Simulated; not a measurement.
Results of a calculation; reference values are marked as such.
Po0.5+, 83.5 electrons, occupied as [Hg] 6p(up 3, down 0.5) (fractional occupations, a model configuration). Code: a radial shooting solver on a logarithmic mesh with Libxc functionals. Model: scalar-relativistic Kohn-Sham, PBE, spin-polarised, spherical densities, finite nucleus; Fermi nuclear charge, rms radius 5.5628 fm.

Unscreened Slater integrals over Kohn-Sham orbitals (cm^-1). They are taken over the spin-up orbitals.

integral    value
F0(6p,6p)   73604
F2(6p,6p)   39722
F0(6p,6s)   82367
G1(6p,6s)   49879
F0(6p,5d)   91455
F2(6p,5d)   27633
G1(6p,5d)  9983.8
G3(6p,5d)  8569.6
F0(6s,6s)   96641
F0(6s,5d)  114920
G2(6s,5d)   22684
F0(5d,5d)  168210
F2(5d,5d)   88200
F4(5d,5d)   59128

Derived for the open shells (J is the average intra-shell exchange parameter used in DFT+U). 6p: J = F2/5 = 7944 cm^-1.

Run time: the calculation behind this took 0.39 s of wall time on one thread (processor not recorded).
